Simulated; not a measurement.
Name a neutral molecule of B, C, F, S, Si and H with HOMO energy (PBE/def2-TZVPP) between -6.45 and -6.15 eV and size of the dipole moment (PBE/def2-TZVPP) between 1.60 and 1.90 D (PBE0-D4/def2-TZVP geometry).

`FB1[SiH2]CS1` (-6.38 eV, 1.66 D); `BC(=C)S[SiH2]F` (-6.16 eV, 1.87 D). Other molecules can fit too; these were computed, each in one conformer that needn't be the lowest.

Wall-clock times of runs on species here: PBE0-D4/def2-TZVP relaxation (2 runs), 17 to 34 s each. They ran on 4 threads of Arm Neoverse V2. Shared hosts; development build.
